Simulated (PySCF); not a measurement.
# Computed properties of C4H5BO2, SMILES C#CB(O)OC=C

C4H5BO2, SMILES C(B(OC=C)O)#C. Coordinates come from a TPSSh-D3(BJ)/def2-SVP optimisation. This is a generated structure with no PubChem entry under its InChIKey; it may be hypothetical. One conformer was computed; it need not be the lowest. All values are computed for the isolated molecule unless a solvent is named; none is compared with measurement here.

**Structure.** The optimised structure has Cs symmetry. All 30 harmonic modes at TPSSh-D3(BJ)/def2-SVP (PySCF) are real, so it is a minimum. With heavy atoms numbered as in [CH:1]#[C:2][B:3]([OH:4])[O:5][CH:6]=[CH2:7], the shortest bond between them is C1–C2 at 1.220 Å and the longest C2–B3 at 1.543 Å.

**Vibrations.** The strongest infrared lines (harmonic, unscaled, degenerate partners summed) lie at 1302 cm⁻¹ (500 km/mol, B 50 %, O 23 %, H 17 %, C 9 %), 1465 cm⁻¹ (418 km/mol, B 40 %, H 34 %, O 24 %), 1406 cm⁻¹ (216 km/mol, H 65 %, C 16 %, O 10 %, B 8 %). The softest mode is at 47 cm⁻¹ and the zero-point energy is 53.9 kcal/mol.

**Electronic structure.** HF/def2-TZVP (PySCF) places the frontier levels at -9.57 and 2.78 eV, a gap of 12.35 eV, and gives a dipole moment of 1.63 D and a mean polarisability of 62.4 bohr³. PBE/def2-TZVP (PySCF) at the same geometry gives -5.97 and -1.86 eV, so its gap is 8.24 eV narrower. An orbital gap is neither the optical nor the fundamental gap.

**Excitations.** TDDFT-ωB97X/def2-SVPD (PySCF) has S1 at 5.63 eV (220 nm, f = 0.000, dark); the most intense of the 10 singlets computed lies at 6.11 eV (f = 0.18). T1 (TDA) is at 4.28 eV. TDDFT-PBE/def2-SVPD (PySCF) puts S1 at 4.53 eV. No vertical singlet excitation falls in the visible range (under 3.1 eV).

**NMR.** GIAO shifts at PBE0/pcSseg-1 (PySCF) (non-relativistic, atoms alike by connectivity averaged): ¹³C from 88.9 to 157.3 ppm against TMS; ¹H from 2.6 to 6.7 ppm against TMS; ¹¹B at 7.6 ppm against BF3.
